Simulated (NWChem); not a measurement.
|  | SMILES | formula | geometry optimised at |
|---|---|---|---|
| A | [SiH](O)(O)[SiH2]Cl | Si2H5O2Cl | B3LYP/6-31G* (spherical d) |
| B | O[SiH2]O[SiH2]Cl | Si2H5O2Cl | B3LYP/6-31G* (spherical d) |
| C | [SiH2]1[GeH2][N]=CO1 | CH5GeNOSi | PBE0/def2-SVP |
| D | [SiH3][GeH3] | GeSiH6 | PBE0/def2-SVP |

Problem. Rank by dipole moment, lowest first, as NWChem gives it at B3LYP/def2-TZVP. Flexible species stand in one conformer each, which need not be the lowest.

Solution. D (0.12 D), B (0.46 D), A (1.50 D), C (1.79 D)
